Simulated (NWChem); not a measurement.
# BH$_{2}$OF$_{3}$; SMILES of its parts B(F)(F)F.O

```xyz
7

B     -0.0034     0.2596     0.0604
F      1.1246     0.2334     0.8084
F     -1.1690     0.2251     0.7474
F      0.0246     1.0205    -1.0391
O      0.0168    -1.3739    -0.5713
H     -0.7467    -1.8211    -0.1780
H      0.8071    -1.7960    -0.2041
```
Atoms are numbered in this order, from 1.

Program: NWChem. All runs use the structure optimised with PBE0/def2-SVP. Ions are spin-unrestricted doublets at the neutral geometry. Hybrids' shares of exact exchange are those that their runs print; pure functionals count as 0. The functionals differ in more than this share.

```
row                    share of exact exchange  ΔSCF ionisation energy minus −ε(HOMO) (eV)
---------------------  -----------------------  ------------------------------------------
PBE/def2-SVP                              0.00                                        4.23
r2SCAN/def2-SVP                           0.00                                        4.07
B3LYP/def2-SVP                            0.20                                    withheld
M06-2X/def2-SVP                           0.54                                        1.72
Hartree-Fock/def2-SVP                     1.00                                       -2.33
```

### Question
Fit a straight line of the last column on the one before it, predict the withheld value, and compare with the run.

### Answer

1. Means of the 4 shown rows: x = 0.385, y = 1.923. Slope Σ(x − x̄)(y − ȳ)/Σ(x − x̄)² = -4.362/0.6987 = -6.243; intercept 4.326.
2. The shown rows scatter about the line by 0.456 (root mean square); the largest residual is +0.77, at M06-2X/def2-SVP.
3. At x = 0.20 (B3LYP/def2-SVP; inside the shown range) the line gives 3.08.
4. The run gives 3.28, +0.20 from the line, 0.4 times the scatter. The line crosses zero at a share of 0.69.
